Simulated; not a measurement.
All-electron atom: Cu28+ in 1s1 (the NIST ground configuration).

Calculated with a radial shooting solver on a logarithmic mesh with Libxc functionals: non-relativistic Kohn-Sham, PBE, spin-polarised, spherical densities, point nucleus; open shells are filled with parallel spins first.

Energy parts (Ry):
| part | energy |
|---|---|
| total | -840.63322 |
| kinetic | 840.62093 |
| electron-nucleus | -1681.61937 |
| Hartree | 18.11234 |
| exchange-correlation | -17.74712 |

Orbitals (lengths in bohr, moments of r in powers of bohr; r(90%) holds 90 % of the orbital's charge):
orbital  occ.  eigenvalue (Ry)     <r^2>       <r^4>  r(90%)
1s up       1        -827.3949  0.003577  0.00003206  0.0919

The highest occupied level is 1s up at -11257.3 eV. The electron density at the nucleus is 7774 e/bohr^3.

The calculation behind this took 0.06 s of wall time on one thread (processor not recorded).
